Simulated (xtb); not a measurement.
Al2Cl2F4, singlet, at a GFN2-xTB geometry (such geometries of metal compounds can be far from the true shape); GFN2-xTB with ALPB(ch2cl2) (xtb).

xtb was given this input:
```
$ xtb mol.xyz --gfn 2 --alpb ch2cl2 --json

# file mol.xyz
8

Al     1.45964656    -0.00886966     0.00954025
Al    -1.45964656     0.00886966    -0.00954025
Cl     0.00973733     1.60173173    -0.00065421
F      2.23181311    -0.01297337     1.45524415
F      2.25063673    -0.01426459    -1.42594686
Cl    -0.00973733    -1.60173173     0.00065421
F     -2.25063673     0.01426459     1.42594686
F     -2.23181311     0.01297337    -1.45524415
```

What does xtb print? Leave out banner, timings and long lists.


```
   ID    Z sym.   atoms
    1   13 Al     1, 2
    2   17 Cl     3, 6
    3    9 F      4, 5, 7, 8

           -------------------------------------------------
          |                Calculation Setup                |
           -------------------------------------------------

           -------------------------------------------------
          |                 G F N 2 - x T B                 |
           -------------------------------------------------

      * Solvation model:               ALPB
        Solvent                        ch2cl2
        Parameter file                 internal GFN2-xTB/ALPB
        Dielectric constant                8.9300E+00
        Reference state                gsolv [1 M gas/solution]
        Free energy shift                  4.1487E-03 Eh       2.6033E+00 kcal/mol
        Temperature                        2.9815E+02 K
        Density                            1.3300E+00 kg/L
        Solvent mass                       8.4930E+01 g/mol
        Interaction kernel             P16
        Born radius scaling (c1)           1.5691E+00
        Born radii integrator          GBOBC
        Born offset                        0.0000E+00 a0       0.0000E+00 AA
        H-bond correction              false
        Ion screening                  false
        Surface tension                    1.0000E-05 Eh       1.5569E+01 dyn/cm
        Grid points                               230 per atom

          ...................................................
          :                      SETUP                      :
          :.................................................:
          :  # basis functions                  56          :
          :  # atomic orbitals                  52          :
          :  # shells                           20          :
          :  # electrons                        48          :
          :  max. iterations                   250          :
          :  Hamiltonian                  GFN2-xTB          :
          :  restarted?                      false          :
          :  GBSA solvation                   true          :
          :  PC potential                    false          :
          :  electronic temp.          300.0000000     K    :
          :  accuracy                    1.0000000          :
          :  -> integral cutoff          0.2500000E+02      :
          :  -> integral neglect         0.1000000E-07      :
          :  -> SCF convergence          0.1000000E-05 Eh   :
          :  -> wf. convergence          0.1000000E-03 e    :
          :  Broyden damping             0.4000000          :
          :  net charge                          0          :
          :  unpaired electrons                  0          :
          ...................................................

 iter      E             dE          RMSdq      gap      omega  full diag
   1    -30.6637300 -0.306637E+02  0.165E+01    8.32       0.0  T
   2    -30.7476557 -0.839257E-01  0.103E+01    8.61       1.0  T
   3    -30.7414044  0.625128E-02  0.439E+00    7.90       1.0  T
   4    -30.7401249  0.127949E-02  0.446E+00    7.89       1.0  T
   5    -30.7772964 -0.371715E-01  0.118E+00    8.56       1.0  T
   6    -30.7778160 -0.519605E-03  0.354E-01    8.59       1.0  T
   7    -30.7780898 -0.273821E-03  0.200E-01    8.70       1.0  T
   8    -30.7782222 -0.132383E-03  0.239E-02    8.66       1.5  T
   9    -30.7782238 -0.161066E-05  0.129E-02    8.65       2.7  T
  10    -30.7782238  0.607422E-07  0.110E-02    8.65       3.2  T
  11    -30.7782241 -0.279056E-06  0.237E-03    8.66      14.9  T
  12    -30.7782241 -0.131522E-07  0.102E-03    8.66      34.6  T
  13    -30.7782241 -0.692275E-09  0.486E-04    8.66      72.7  T
  14    -30.7782241 -0.644889E-10  0.323E-05    8.66    1096.1  T

   *** convergence criteria satisfied after 14 iterations ***

         :::::::::::::::::::::::::::::::::::::::::::::::::::::
[...]
         :: total energy             -30.702169021105 Eh    ::
[...]
        20        2.0000           -0.5211940             -14.1824
        21        2.0000           -0.5149011             -14.0112
        22        2.0000           -0.5081129             -13.8265
        23        2.0000           -0.5050222             -13.7424
        24        2.0000           -0.4964000             -13.5077 (HOMO)
        25                         -0.1782633              -4.8508 (LUMO)
        26                         -0.1549118              -4.2154
        27                         -0.1508007              -4.1035
        28                         -0.1459666              -3.9720
        29                         -0.1186687              -3.2291
        30                         -0.1096063              -2.9825
        31                         -0.0943744              -2.5681
        32                         -0.0870079              -2.3676
        33                         -0.0735162              -2.0005
        34                         -0.0672606              -1.8303
        35                         -0.0659584              -1.7948
       ...                                ...                  ...
        52                          1.1994910              32.6398
      -------------------------------------------------------------
                  HL-Gap            0.3181367 Eh            8.6569 eV
             Fermi-level           -0.3373316 Eh           -9.1793 eV

     #   Z          covCN         q      C6AA      α(0)
     1  13 Al       3.492     0.489    90.761    19.413
     2  13 Al       3.492     0.489    90.761    19.413
     3  17 Cl       1.542     0.056    97.573    15.112
     4   9 F        0.672    -0.272    12.027     4.094
     5   9 F        0.672    -0.272    12.027     4.094
     6  17 Cl       1.542     0.056    97.573    15.112
     7   9 F        0.672    -0.272    12.027     4.094
     8   9 F        0.672    -0.272    12.027     4.094

 Mol. C6AA /au·bohr⁶  :       2642.857080
 Mol. C8AA /au·bohr⁸  :     132091.304614
 Mol. α(0) /au        :         85.426644

Wiberg/Mayer (AO) data.
largest (>0.10) Wiberg bond orders for each atom

 ---------------------------------------------------------------------------
     #   Z sym  total        # sym  WBO       # sym  WBO       # sym  WBO
 ---------------------------------------------------------------------------
     1  13 Al   4.035 --     4 F    1.177     5 F    1.177     6 Cl   0.773
                             3 Cl   0.773     2 Al   0.118
     2  13 Al   4.035 --     8 F    1.177     7 F    1.177     3 Cl   0.773
                             6 Cl   0.773     1 Al   0.118
     3  17 Cl   1.743 --     2 Al   0.773     1 Al   0.773
     4   9 F    1.272 --     1 Al   1.177
     5   9 F    1.272 --     1 Al   1.177
     6  17 Cl   1.743 --     1 Al   0.773     2 Al   0.773
     7   9 F    1.272 --     2 Al   1.177
     8   9 F    1.272 --     2 Al   1.177
 ---------------------------------------------------------------------------

Topologies differ in total number of bonds
Writing topology from bond orders to xtbtopo.mol

molecular dipole:
                 x           y           z       tot (Debye)
 q only:       -0.000       0.000      -0.000
   full:       -0.000       0.000      -0.000       0.000
molecular quadrupole (traceless):
                xx          xy          yy          xz          yz          zz
 q only:       -8.566       0.120      11.098      -0.039      -0.005      -2.532
  q+dip:      -11.627       0.149      12.949      -0.067      -0.005      -1.321
   full:       -7.545       0.131      13.948      -0.008      -0.008      -6.404

           -------------------------------------------------
          | TOTAL ENERGY              -30.702169021105 Eh   |
          | GRADIENT NORM               0.007947016310 Eh/α |
          | HOMO-LUMO GAP               8.656940292727 eV   |
           -------------------------------------------------

normal termination of xtb
```
